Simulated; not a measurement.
Values are calculated unless marked as measured or tabulated.
Q: Neutral bohrium, [Rn] 5f14 6d5 7s2. Code: a radial shooting solver on a logarithmic mesh with Libxc functionals. Model: non-relativistic Kohn-Sham, LDA (Slater exchange, Perdew-Wang correlation), spin-polarised, spherical densities, point nucleus. Every spin shell is full or empty, so the densities are truly spherical. Functionals are evaluated on that one density, not self-consistently. Rank these exchange functionals by their error against the exact value of the orbitals, and give that value: LDA, PBEsol, RPBE, OPTX, WC, AM05, SOGGA, EV93, TPSS, revTPSS, r2SCAN, Tao-Mo.

A: Exact: -552.957 hartree. From best to worst, with 100 (|E| - |E exact|)/|E exact| (equal figures are ties): RPBE -0.24, r2SCAN -0.25, TPSS -0.49, WC -0.55, EV93 -0.58, Tao-Mo -0.82, revTPSS -0.88, PBEsol -1.59, SOGGA -1.60, OPTX +2.23, AM05 -3.18, LDA -3.32.

Run time: the calculation behind this took 0.51 s of wall time on one thread (processor not recorded).
